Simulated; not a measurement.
Problem. Coulomb parameter of the 5f shell of the thorium ion Th+ in the model configuration [Rn] 5f1 6d1 7s1, as a second difference U = [E(n + 0.5) + E(n - 0.5) - 2 E(n)] / (0.5)^2 with all orbitals relaxed. "Bare": the charge of the atom changes with n. "Screened": the 7s shell takes up the change at fixed total charge, which measures U(5f,5f) + U(7s,7s) - 2 U(5f,7s). All-electron calculation, Dirac Kohn-Sham, PBE, spin-unpolarised, spherical densities, finite nucleus; open shells are shared between the two j in proportion to 2j + 1; Fermi nuclear charge, rms radius 5.7848 fm. Program: a radial shooting solver on a logarithmic mesh with Libxc functionals. Estimate both.

Solution. U(bare) = 9.806 eV, U(screened by 7s) = 2.510 eV.

Cost: 5 timed runs behind this took 0.28 to 0.31 s of wall time each (median 0.3 s), on one thread (processor not recorded).
